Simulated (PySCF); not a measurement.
C2H4ClFSi2. Atoms are numbered in the order given.

```xyz
10

Si     2.7374     0.5760    -0.4322
F      3.7138    -0.7185    -0.4112
C      1.0177     0.0170    -0.1401
C     -0.1389    -0.3340     0.0535
Si    -1.8645    -0.8772     0.3445
Cl    -3.0978     0.7771     0.3312
H      2.8305     1.2129    -1.7697
H      3.1514     1.4942     0.6581
H     -2.2817    -1.7967    -0.7447
H     -1.9562    -1.5347     1.6732
```
Charge 0, spin multiplicity 1.

Geometry optimised at PBE0-D3(BJ)/def2-SVP. This is a generated structure with no PubChem entry under its InChIKey; it may be hypothetical.

Vertical ionisation energy (IE) and electron affinity (EA) in eV. Rows of orbital energies are one-electron estimates. Where ΔSCF, EOM or ADC give a negative EA the extra electron is unbound and the value depends on the basis.

```
level                                        IE    EA
-----------------------------------------  ----  ----
−ε(HOMO), −ε(LUMO), HF/def2-TZVP (PySCF)    ___   ___
−ε(HOMO), −ε(LUMO), PBE/def2-TZVP (PySCF)  7.38  2.61
```

Question: Complete the blanks. (An estimate is asked for; the answer gives what the named calculation found.)

Answer: 
- −ε(HOMO), −ε(LUMO), HF/def2-TZVP (PySCF), IE: 11.26
- −ε(HOMO), −ε(LUMO), HF/def2-TZVP (PySCF), EA: -1.74
